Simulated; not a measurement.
# Worked example: Si(CH3)F3 + CH7Si2 → Si(CH3)F2 + CH7FSi2

Species: Si(CH3)F3, singlet; CH7Si2 `[SiH2]C[SiH3]`, doublet; Si(CH3)F2, doublet; CH7FSi2 `F[SiH2]C[SiH3]`, singlet. A radical takes F: the energy is the difference in strength between two Si–F bonds in different surroundings.

Shapes, held fixed at every level: PBE0-D4/def2-TZVP. Flexible molecules stand in one conformer, not always the lowest. Programs: an electronic-structure code. Electronic energies: no zero-point or thermal term.

At CCSD(T)/CBS estimate; 1 Eh = 2625.50 kJ/mol:

| species | energy (Eh) |
| --- | --- |
| Si(CH3)F3 | -628.550412 |
| CH7Si2 | -620.363785 |
| Si(CH3)F2 | -528.612492 |
| CH7FSi2 | -720.284427 |

**Question.** Work out ΔE of the reaction at this level.

**Answer.** 
1. Products less reactants: (-528.612492) + (-720.284427) − [(-628.550412) + (-620.363785)] = 0.017278 Eh = +45.4 kJ/mol.

Other levels give +38.7 (PBE-D4/def2-TZVPP) to +50.2 kJ/mol (CCSD/def2-TZVPP). No measured value is set beside it here. Open shells run unrestricted. The CBS estimate extrapolates MP2 from def2-TZVPP and def2-QZVPP and adds CCSD(T) − MP2 in the triple-zeta set, cores frozen.

Cost: 27 of the runs behind this (inputs of 7 to 11 atoms) took 1.4 to 80 s of wall time each (median 3.5 s), on 2 to 4 threads of Arm Neoverse V2 or Intel Xeon Platinum 8581C (where recorded). Some hosts were shared with other jobs. The program was a development build.
